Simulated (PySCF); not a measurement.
C4H6BF, SMILES FB1C=CCC1. Heavy atoms are numbered as in [F:1][B:2]1[CH:3]=[CH:4][CH2:5][CH2:6]1. Hydrogens are named by the atom that carries them.

Geometry: TPSSh-D3(BJ)/def2-SVP. The structure was generated by enumeration, and PubChem lists no compound with its InChIKey, so it may never have been made. One conformer was computed; it need not be the lowest.

These are M06-2X/def2-TZVP (PySCF) values and carry that method's errors.

Atomic charges (e), one atom of each kind:

```csv
atom,meta-Löwdin,Mulliken
F1,-0.31,-0.29
B2,0.44,0.43
C3 (CH),-0.27,-0.29
C4 (CH),-0.03,-0.08
C5 (CH2),-0.20,-0.24
C6 (CH2),-0.35,-0.41
H on C3,0.12,0.14
H on C4,0.11,0.14
H on C5,0.12,0.15
H on C6,0.13,0.15
```

Computed Mayer and Wiberg (Löwdin basis) orders of the bonds:
| bond | Mayer | Wiberg |
|---|---|---|
| F1–B2 | 1.12 | 2.04 |
| B2–C3 | 1.09 | 1.23 |
| C3–C4 | 1.78 | 1.89 |
| C4–C5 | 0.97 | 1.20 |
| B2–C6 | 1.01 | 1.17 |
| C5–C6 | 0.94 | 1.15 |
